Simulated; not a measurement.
Species: the phosphorus ion P9+. Configuration: [He] 2s2 2p2.

Method: non-relativistic Kohn-Sham, BP86, spin-unpolarised, spherical densities, point nucleus; computed with a radial shooting solver on a logarithmic mesh with Libxc functionals.

Energy parts (eV):
| part | energy |
|---|---|
| total | -7936.598 |
| kinetic | 7932.714 |
| electron-nucleus | -17028.164 |
| Hartree | 1568.287 |
| exchange-correlation | -409.436 |

Orbitals (lengths in bohr, moments of r in powers of bohr; <r^-3> diverges for s and p1/2):
[
 {"orbital": "1s", "occ.": "2", "eigenvalue (eV)": "-2414.961", "<1/r>": "14.61", "<r^-3>": "-", "<r^2>": "0.01439"},
 {"orbital": "2s", "occ.": "2", "eigenvalue (eV)": "-432.0793", "<1/r>": "3.160", "<r^-3>": "-", "<r^2>": "0.2547"},
 {"orbital": "2p", "occ.": "2", "eigenvalue (eV)": "-394.0168", "<1/r>": "3.093", "<r^-3>": "85.02", "<r^2>": "0.2059"}
]

The highest occupied level is 2p at -394.02 eV. Virial ratio -V/T = 2.00049.

The run behind this took 0.05 s of wall time on one thread (processor not recorded).
